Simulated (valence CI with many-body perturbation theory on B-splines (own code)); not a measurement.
Values are calculated unless marked as measured or tabulated.
Level structure of Ac LXXV

Method: configuration interaction combined with many-body perturbation theory (CI+MBPT): five valence electrons over a frozen Dirac-Fock core [Ne], a basis of 9 s, 9 p, 8 d, 6 f, 3 g, 1 h functions for each j, with the one-electron correlation potential Σ1, the two-electron term Σ2, the three-electron term Σ3, Breit, model QED; selected CI, second order for the rest, scaled by the run's own slope (own B-spline code, finite nucleus).

The last digits are not significant, and no measured levels were compared; by estimate large intervals hold to a few tenths of a per cent, small ones and those within an open d or f shell to about a per cent. Among the levels kept, up to 1200 cm⁻¹ of a level comes from second order outside the variational space, and about a tenth of that is noise between levels of different J, which matters for small intervals.

Levels 1 to 32 of 32, with energies above the lowest level, (3s^2 3p1/2^2 3p3/2) J=3/2. "Leading %" is the weight of the configuration and term that name the level; weights of strongly mixed levels are sums over their largest components and can fall short, so below about 35 % the name and the second component can differ from the true leading terms, or belong to a minority configuration. In the jj column 3d3/2^4 stands for four electrons in 3d with j = 3/2.

| No. | Configuration | Term | J | E (eV) | Leading % | Second component | Leading jj | g |
| --- | --- | --- | --- | --- | --- | --- | --- | --- |
| 1 | 3s2.3p3 | 2P° | 3/2 | 0.0 | 49 | 27 % 3s2.3p3 2D° | 3s^2 3p1/2^2 3p3/2 (100 %) | 1.323 |
| 2 | 3s2.3p2.3d | 2D | 3/2 | 291.7 | 43 | 32 % 3s2.3p2.3d 4F | 3s^2 3p1/2^2 3d3/2 (100 %) | 0.774 |
| 3 | 3s2.3p2.3d | 2D | 5/2 | 500.4 | 36 | 19 % 3s2.3p2.3d 4D | 3s^2 3p1/2^2 3d5/2 (100 %) | 1.184 |
| 4 | 3s2.3p3 | 4S° | 3/2 | 858.9 | 55 | 44 % 3s2.3p3 2D° | 3s^2 3p1/2 3p3/2^2 (100 %) | 1.448 |
| 5 | 3s2.3p3 | 2D° | 5/2 | 872.9 | 99 |  | 3s^2 3p1/2 3p3/2^2 (99 %) | 1.178 |
| 6 | 3s2.3p3 | 2P° | 1/2 | 892.7 | 99 |  | 3s^2 3p1/2 3p3/2^2 (99 %) | 0.637 |
| 7 | 3s.3p4 | 4P | 5/2 | 1096.4 | 64 | 29 % 3s.3p4 2D | 3s 3p1/2^2 3p3/2^2 (93 %) | 1.440 |
| 8 | 3s.3p4 | 2P | 3/2 | 1128.9 | 28 | 19 % 3s.3p4 2D | 3s 3p1/2^2 3p3/2^2 (55 %) | 1.125 |
| 9 | 3s.3p4 | 2S | 1/2 | 1135.4 | 52 | 20 % 3s.3p4 4P | 3s 3p1/2^2 3p3/2^2 (79 %) | 1.909 |
| 10 | 3s2.3p2.3d | 4F | 5/2 | 1146.2 | 47 | 43 % 3s2.3p2.3d 2F | 3s^2 3p1/2 3p3/2 3d3/2 (98 %) | 0.955 |
| 11 | 3s2.3p2.3d | 4D | 1/2 | 1151.2 | 77 | 14 % 3s2.3p2.3d 2P | 3s^2 3p1/2 3p3/2 3d3/2 (97 %) | 0.283 |
| 12 | 3s2.3p2.3d | 4F | 3/2 | 1152.7 | 27 | 27 % 3s2.3p2.3d 4D | 3s^2 3p1/2 3p3/2 3d3/2 (85 %) | 0.907 |
| 13 | 3s2.3p2.3d | 2G | 7/2 | 1161.2 | 56 | 25 % 3s2.3p2.3d 2F | 3s^2 3p1/2 3p3/2 3d3/2 (99 %) | 1.001 |
| 14 | 3s2.3p2.3d | 2D | 5/2 | 1200.8 | 37 | 25 % 3s2.3p2.3d 2F | 3s^2 3p1/2 3p3/2 3d3/2 (95 %) | 1.135 |
| 15 | 3s2.3p2.3d | 2P | 1/2 | 1216.9 | 34 | 28 % 3s2.3p2.3d 4P | 3s^2 3p1/2 3p3/2 3d3/2 (83 %) | 1.656 |
| 16 | 3s2.3p2.3d | 2D | 3/2 | 1220.5 | 25 | 19 % 3s2.3p2.3d 4P | 3s^2 3p1/2 3p3/2 3d3/2 (69 %) | 1.197 |
| 17 | 3s2.3p2.3d | 4D | 7/2 | 1337.3 | 48 | 37 % 3s2.3p2.3d 4F | 3s^2 3p1/2 3p3/2 3d5/2 (100 %) | 1.296 |
| 18 | 3s2.3p2.3d | 2G | 9/2 | 1353.0 | 65 | 35 % 3s2.3p2.3d 4F | 3s^2 3p1/2 3p3/2 3d5/2 (100 %) | 1.169 |
| 19 | 3s2.3p2.3d | 2P | 3/2 | 1354.8 | 47 | 23 % 3s2.3p2.3d 4P | 3s^2 3p1/2 3p3/2 3d5/2 (99 %) | 1.311 |
| 20 | 3s2.3p2.3d | 2F | 5/2 | 1359.0 | 40 | 23 % 3s2.3p2.3d 2D | 3s^2 3p1/2 3p3/2 3d5/2 (99 %) | 1.099 |
| 21 | 3s2.3p2.3d | 2D | 5/2 | 1380.4 | 40 | 39 % 3s2.3p2.3d 4P | 3s^2 3p1/2 3p3/2 3d5/2 (97 %) | 1.284 |
| 22 | 3s.3p3.3d | 4D° | 5/2 | 1383.8 | 29 | 16 % 3s.3p3.3d 6D° | 3s 3p1/2^2 3p3/2 3d3/2 (97 %) | 1.233 |
| 23 | 3s2.3p2.3d | 2F | 7/2 | 1384.4 | 67 | 17 % 3s2.3p2.3d 4F | 3s^2 3p1/2 3p3/2 3d5/2 (99 %) | 1.126 |
| 24 | 3s.3p3.3d | 4D° | 3/2 | 1386.1 | 28 | 19 % 3s.3p3.3d 6D° | 3s 3p1/2^2 3p3/2 3d3/2 (97 %) | 1.214 |
| 25 | 3s.3p3.3d | 4P° | 1/2 | 1389.7 | 47 | 25 % 3s.3p3.3d 6D° | 3s 3p1/2^2 3p3/2 3d3/2 (98 %) | 2.274 |
| 26 | 3s2.3p2.3d | 2D | 3/2 | 1395.6 | 60 | 23 % 3s2.3p2.3d 2P | 3s^2 3p1/2 3p3/2 3d5/2 (99 %) | 0.931 |
| 27 | 3s.3p3.3d | 2F° | 7/2 | 1398.1 | 26 | 22 % 3s.3p3.3d 4F° | 3s 3p1/2^2 3p3/2 3d3/2 (98 %) | 1.208 |
| 28 | 3s2.3p2.3d | 2P | 1/2 | 1399.6 | 55 | 38 % 3s2.3p2.3d 2S | 3s^2 3p1/2 3p3/2 3d5/2 (98 %) | 1.218 |
| 29 | 3s.3p3.3d | 2D° | 3/2 | 1419.2 | 20 | 12 % 3s.3p3.3d 4D° | 3s 3p1/2^2 3p3/2 3d3/2 (82 %) | 1.007 |
| 30 | 3s2.3p.3d2 | 4G° | 5/2 | 1428.1 | 21 | 17 % 3s.3p3.3d 2F° | 3s 3p1/2^2 3p3/2 3d3/2 (58 %) | 0.835 |
| 31 | 3s.3p3.3d | 4D° | 1/2 | 1437.0 | 39 | 26 % 3s.3p3.3d 2P° | 3s 3p1/2^2 3p3/2 3d3/2 (84 %) | 0.544 |
| 32 | 3s2.3p.3d2 | 4G° | 5/2 | 1461.0 | 30 | 21 % 3s2.3p.3d2 2F° | 3s^2 3p1/2 3d3/2^2 (58 %) | 0.825 |

The ionisation energy to 3s2.3p2 3P_0 of the next ion comes out as 9445.1 eV (NIST: 9440 ± 90 eV (theoretical)). All 32 levels together are meant to be complete up to 1494.4 eV.

Time and hardware: the run behind this took 30 s on one thread of Arm Neoverse V2. The host was shared with other jobs, which can slow a run.
